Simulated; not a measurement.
Reactions of `CCC(C)C`.

Gas-phase electronic energies from the program, PBE0-D4/def2-TZVP geometries. CCSD(T)/CBS adds triple-zeta CCSD(T) − MP2 to the extrapolated MP2 energy (def2 sets, frozen cores). This one scheme is used for every species. Double bonds are as drawn, so ΔE can hold a change between cis and trans. Functionals use def2-TZVPP. One conformer a species, not always the lowest.

| reaction | PBE0-D4 (kJ/mol) | ωB97X-V (kJ/mol) | ωB97M-V (kJ/mol) | CCSD(T)/CBS(def2) (kJ/mol) |
| --- | --- | --- | --- | --- |
| `CCC(C)C` + `BN=CO` → `B/N=C\OCC` + `CCC` | 46 | 44 | 47 | 50 |
| `CCC(C)C` + `[AlH3]` → `CC(C)[CH2][AlH2]` + CH₄ | -42 | -37 | -41 | -40 |
| `CCC(C)C` + `O[SiH](F)F` → `CC(C)O[SiH](F)F` + `CC` | 32 | 28 | 31 | 36 |
| `CCC(C)C` + `CC=N` → `C/C=N/C` + `CC(C)C` | 9 | 10 | 12 | 13 |

Largest T1 diagnostic: 0.015, for `BN=CO`.

Wall-clock times of runs on species here: PBE0-D4/def2-TZVP vibrational analysis (10 runs), 1.7 s to 8.3 min each. They ran on 2 to 4 threads of various Arm Neoverse and Intel Xeon processors (where recorded). Some shared hosts; development build.
